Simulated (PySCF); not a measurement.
Ge(F)2(Cl)(Me) (CH3ClF2Ge), SMILES [CH3][Ge]([F])([F])[Cl]. Atoms are numbered in the order given.

```xyz
8

C     -1.5896    -1.2690     0.0000
Ge     0.0331    -0.2542     0.0000
F      1.0196    -0.6349     1.3612
F      1.0196    -0.6349    -1.3612
Cl    -0.2462     1.8566     0.0000
H     -2.1731    -1.0221     0.8971
H     -2.1731    -1.0221    -0.8971
H     -1.3445    -2.3400     0.0000
```

Geometry optimised at PBE0-D3(BJ)/def2-SVP. The structure was generated by enumeration, and PubChem lists no compound with its InChIKey, so it may never have been made.

Method: PBE/def2-TZVP in PySCF.

ESP charges are fitted to the potential on shells at 1.4 to 2.0 van der Waals radii. Atomic charges (e):

```tsv
atom	meta-Löwdin	Löwdin	ESP fit	IAO
C1	-0.58	-0.47	-0.70	…
Ge2	1.30	0.07	0.73	1.41
F3	-0.47	-0.09	-0.27	…
F4	-0.47	-0.09	-0.27	…
Cl5	-0.26	0.16	-0.16	…
H6	0.16	0.14	0.21	0.19
H7	0.16	0.14	0.21	0.19
H8	0.16	0.14	0.24	0.19
```

### Question
Complete the blanks. (An estimate is asked for; the answer gives what the named calculation found.)

### Answer

- C1, IAO: -0.72
- F3, IAO: -0.49
- F4, IAO: -0.49
- Cl5, IAO: -0.27
